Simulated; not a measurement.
Hs11+, 97 electrons, occupied as [Rn] 5f11.

Calculated with a radial shooting solver on a logarithmic mesh with Libxc functionals: non-relativistic Kohn-Sham, PBEsol, spin-polarised, spherical densities, point nucleus; open shells are filled with parallel spins first (spin-orbit coupling, left out, can overturn this in heavy ions); relativity is left out, which matters for an element this heavy.

Energy parts (hartree):
part                       energy
total                 -37516.6911
kinetic                37510.1602
electron-nucleus      -88301.5323
Hartree                13826.9459
exchange-correlation    -552.2649

Orbitals (lengths in bohr, moments of r in powers of bohr; <r^-3> diverges for s and p1/2):
| orbital | occ. | eigenvalue (hartree) | <r^-3> |
|---|---|---|---|
| 1s up | 1 | -5156.441 | - |
| 1s down | 1 | -5156.441 | - |
| 2s up | 1 | -929.9511 | - |
| 2s down | 1 | -929.9466 | - |
| 2p up | 3 | -904.7874 | 46400 |
| 2p down | 3 | -904.7847 | 46400 |
| 3s up | 1 | -252.5211 | - |
| 3s down | 1 | -252.4834 | - |
| 3p up | 3 | -239.7554 | 10870 |
| 3p down | 3 | -239.7203 | 10870 |
| 3d up | 5 | -215.8694 | 2013 |
| 3d down | 5 | -215.8424 | 2013 |
| 4s up | 1 | -74.61043 | - |
| 4s down | 1 | -74.59255 | - |
| 4p up | 3 | -68.38208 | 3037 |
| 4p down | 3 | -68.36363 | 3037 |
| 4d up | 5 | -56.67757 | 528.0 |
| 4d down | 5 | -56.65718 | 528.0 |
| 4f up | 7 | -40.21830 | 147.9 |
| 4f down | 7 | -40.18881 | 147.9 |
| 5s up | 1 | -22.68863 | - |
| 5s down | 1 | -22.59101 | - |
| 5p up | 3 | -20.00103 | 846.4 |
| 5p down | 3 | -19.90297 | 847.2 |
| 5d up | 5 | -15.13047 | 131.5 |
| 5d down | 5 | -15.03244 | 131.6 |
| 5f up | 7 | -8.94275 | 27.88 |
| 5f down | 4 | -8.84934 | 27.81 |
| 6s up | 1 | -8.31022 | - |
| 6s down | 1 | -8.26931 | - |
| 6p up | 3 | -7.33456 | 204.9 |
| 6p down | 3 | -7.29984 | 202.2 |

The highest occupied level is 6p down at -198.64 eV. The spin density at the nucleus is -0.193 e/bohr^3 (1s 0.000, 2s -0.591, 3s -0.668, 4s -0.790, 5s -0.931, 6s 2.787).

The calculation behind this needed 0.18 s (wall time) on one thread (processor not recorded).
